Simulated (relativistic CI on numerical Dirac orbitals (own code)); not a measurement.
Level scheme of Fr¹⁵⁺

Method of calculation: Dirac-Coulomb-Breit CI, separate exchange-only KLI orbitals for each configuration, model QED (radiative potential, 1s self-energy scaled to tabulated hydrogen-like ionisation energies), unscaled Slater integrals (own radial code, finite nucleus).

Configuration list (outside the closed core [Kr] 4d10 4f14): 5s²5p⁶5d⁴, 5s²5p⁶5d³5f, 5s²5p⁵5d⁵, 5s²5p⁶5d³6s, 5s²5p⁶5d³6p, 5s²5p⁶5d³5g, 5s5p⁶5d⁵, 5s²5p⁶5d²5f6s, 5s²5p⁶5d²6s6p, 5s²5p⁶5d³6d, 5s5p⁶5d⁴5f, 5s²5p⁶5d²6s², 5s²5p⁶5d5f6s², 5s²5p⁶5d6s²6p, 5s²5p⁶5d5g6s², 5p⁶5d⁶, 5p⁵5d⁷. Double excitations out of closed p, d and f shells are left out; levels of such configurations are missing from the list, as are those of other unlisted configurations, and high levels can miss mixing partners.

The lowest level is 5s²5p⁶5d⁴ ³P0, with 54 % of that term; Hund's rules for 5s²5p⁶5d⁴ give ⁵D with J = 0, of which the calculation keeps J, while another term leads.

```tsv
No.	Configuration	Term	J	E (eV)	%	Lifetime (s)	jj configuration (%)
1	5s²5p⁶5d⁴	³P	0	0.0000	54		5d3/2^4 (95)
2	5s²5p⁶5d⁴	⁵D	1	4.4312	68	7.53e-04	5d3/2^3 5d5/2 (96)
3	5s²5p⁶5d⁴	⁵D	2	6.6560	64	5.66e-03	5d3/2^3 5d5/2 (72)
4	5s²5p⁶5d⁴	³F	4	7.0965	31		5d3/2^3 5d5/2 (94)
5	5s²5p⁶5d⁴	⁵D	3	7.5602	42	1.03e-01	5d3/2^3 5d5/2 (76)
6	5s²5p⁶5d⁴	⁵D	0	10.8574	59	1.83e-04	5d3/2^2 5d5/2^2 (93)
7	5s²5p⁶5d⁴	⁵D	4	11.4562	42	6.98e-04	5d3/2^2 5d5/2^2 (91)
8	5s²5p⁶5d⁴	³F	2	11.6747	33	3.21e-04	5d3/2^2 5d5/2^2 (77)
9	5s²5p⁶5d⁴	³G	3	11.8781	47	5.99e-04	5d3/2^2 5d5/2^2 (77)
10	5s²5p⁶5d⁴	³H	5	12.8704	70	1.13e-03	5d3/2^2 5d5/2^2 (100)
11	5s²5p⁶5d⁴	³P	1	13.2405	52	4.00e-04	5d3/2^2 5d5/2^2 (88)
12	5s²5p⁶5d⁴	³H	6	13.5936	55	4.79e-01	5d3/2^2 5d5/2^2 (98)
13	5s²5p⁶5d⁴	³G	4	14.3668	60	2.39e-03	5d3/2^2 5d5/2^2 (95)
14	5s²5p⁶5d⁴	³F	3	14.4433	43	7.05e-04	5d3/2^2 5d5/2^2 (90)
15	5s²5p⁶5d⁴	³D	2	14.5325	38	1.79e-03	5d3/2^2 5d5/2^2 (92)
16	5s²5p⁶5d⁴	³F	2	16.9462	41	2.60e-04	5d3/2^2 5d5/2^2 (84)
17	5s²5p⁶5d⁴	³F	4	17.0355	47	3.71e-04	5d3/2 5d5/2^3 (49)
18	5s²5p⁶5d⁴	³F	3	18.3679	47	1.92e-04	5d3/2 5d5/2^3 (91)
19	5s²5p⁶5d⁴	³F	4	19.0391	40	3.29e-04	5d3/2^2 5d5/2^2 (56)
20	5s²5p⁶5d⁴	³D	1	19.3192	64	1.44e-04	5d3/2 5d5/2^3 (91)
21	5s²5p⁶5d⁴	³G	5	19.4635	69	4.16e-04	5d3/2 5d5/2^3 (100)
22	5s²5p⁶5d⁴	³P	2	19.6725	54	1.37e-03	5d3/2^2 5d5/2^2 (75)
23	5s²5p⁶5d⁴	¹I	6	19.8207	55	4.50e-04	5d3/2 5d5/2^3 (98)
24	5s²5p⁶5d⁴	³P	0	20.7673	51	2.83e-04	5d3/2 5d5/2^3 (73)
25	5s²5p⁶5d⁴	³F	2	21.2442	58	2.05e-04	5d3/2 5d5/2^3 (74)
26	5s²5p⁶5d⁴	¹F	3	21.5344	41	2.89e-04	5d3/2 5d5/2^3 (95)
27	5s²5p⁶5d⁴	³F	3	24.1963	69	3.54e-04	5d3/2 5d5/2^3 (99)
28	5s²5p⁶5d⁴	³P	1	24.2102	93	2.15e-04	5d3/2 5d5/2^3 (96)
29	5s²5p⁶5d⁴	¹S	0	24.2909	56	4.51e-04	5d3/2^2 5d5/2^2 (60)
30	5s²5p⁶5d⁴	¹G	4	24.6599	77	2.11e-04	5d3/2 5d5/2^3 (85)
31	5s²5p⁶5d⁴	¹D	2	25.0850	61	2.54e-04	5d3/2 5d5/2^3 (58)
32	5s²5p⁶5d⁴	³F	4	26.4655	52	1.30e-04	5d5/2^4 (86)
33	5s²5p⁶5d⁴	¹D	2	29.1628	57	1.25e-04	5d5/2^4 (64)
34	5s²5p⁶5d⁴	¹S	0	34.4441	67	7.83e-05	5d5/2^4 (73)
35	5s²5p⁶5d³6s	⁵F	1	76.4853	65	3.65e-07	5d3/2^3 6s (89)
36	5s²5p⁶5d³6s	⁵F	2	77.2891	40	2.55e-07	5d3/2^3 6s (89)
37	5s²5p⁶5d³6s	⁵F	3	81.4273	78	3.21e-07	5d3/2^2 5d5/2 6s (93)
38	5s²5p⁶5d³6s	⁵F	2	81.9616	48	2.58e-07	5d3/2^2 5d5/2 6s (88)
39	5s²5p⁶5d³6s	⁵P	1	83.1581	49	3.00e-07	5d3/2^2 5d5/2 6s (94)
40	5s²5p⁶5d³6s	⁵F	4	83.2116	53	3.11e-07	5d3/2^2 5d5/2 6s (84)
41	5s²5p⁶5d³6s	³F	2	83.3706	43	2.00e-07	5d3/2^2 5d5/2 6s (99)
42	5s²5p⁵5d⁵	⁷P°	4	83.4671	48	1.56e-09	5p3/2^3 5d5/2 (55)
43	5s²5p⁶5d³6s	³G	5	83.8498	43	2.66e-07	5d3/2^2 5d5/2 6s (91)
44	5s²5p⁶5d³6s	³G	3	84.3057	49	2.08e-07	5d3/2^2 5d5/2 6s (94)
45	5s²5p⁶5d³6s	³P	1	84.6296	33	1.92e-07	5d3/2^2 5d5/2 6s (91)
```

Energies count from the lowest computed level; ° marks odd parity; lifetimes are radiative, by E1, M1, E2, M2, E3 decay to levels of this space only; some are left blank where a channel outside the calculation adds to the decay or the decay crosses a small, uncertain gap. Filled j subshells are mostly left out of the jj labels.

The mean weight of the leading LS term, summed over parents, in these 45 levels is 53 %, and that of the leading jj configuration (from the same eigenvectors) 85 %, so jj coupling describes them better and the LS labels are nominal.

At this charge energies of transitions that change n are usually good to better than 1 %, and those within a shell (Δn = 0) to a few per cent. Terms inside the open d or f shell come out 10 to 20 % too wide with unscaled integrals. Levels and lines within the n = 5 or 6 shells can be off by up to 10 % or somewhat more, and those that change n by about 2 %, since core polarisation is missing.

LS names give the leading component of a level, which can be under half, so a name can repeat, a term be missing and a line seem to break the LS rules.

Cost: the run behind this took 2.1 s of wall time on one thread of Arm Neoverse V2. The host was shared, so the time is rough.
